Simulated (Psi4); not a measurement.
HS, charge -1, singlet, geometry from GFN2-xTB (a state made from the parent by changing its charge) (a gas-phase anion, which may not be bound at this level). Base run: HF/6-31G** (Psi4).

Here is a job for Psi4.
```
memory 2 GB

molecule {
-1 1
  S    -0.00000000   -0.00000000   -0.07864229
  H     0.00000000    0.00000000    1.25827659
}

set basis 6-31g**
set stability_analysis check
set scf_type pk

energy('scf')
print_variables()
```

The bond that is stretched is that between atoms 2 and 1. A test that says stable can miss a lower solution.

Variants of this job, named by their change:

```csv
change,ΔE vs base (mEh),<S^2>
base,0.000,0.000
stability_analysis = follow; reference = uhf,0.000,0.000
bond × 1.25,32.491,0.000
stability_analysis = follow; reference = uhf; bond × 1.25,32.491,0.000
bond × 1.5,82.609,0.000
stability_analysis = follow; reference = uhf; bond × 1.5,74.960,0.442
bond × 1.8,133.3,0.000
stability_analysis = follow; reference = uhf; bond × 1.8,93.542,0.811
bond × 2.2,180.7,0.000
stability_analysis = follow; reference = uhf; bond × 2.2,100.9,0.955
bond × 3.0,284.3,0.000
stability_analysis = follow; reference = uhf; bond × 3.0,284.3,0.000
```

Psi4 reported an instability in these rows: stability_analysis = follow; reference = uhf; bond × 1.5; stability_analysis = follow; reference = uhf; bond × 1.8; stability_analysis = follow; reference = uhf; bond × 2.2 (restricted rows aren't judged here).

A gas-phase anion may not be bound at this level; its values then depend on the basis.

Where a bond breaks into two radicals, a solution with restricted orbitals usually stops being the lowest and lies too high; an unrestricted one lies lower at the price of spin contamination, which <S^2> shows.
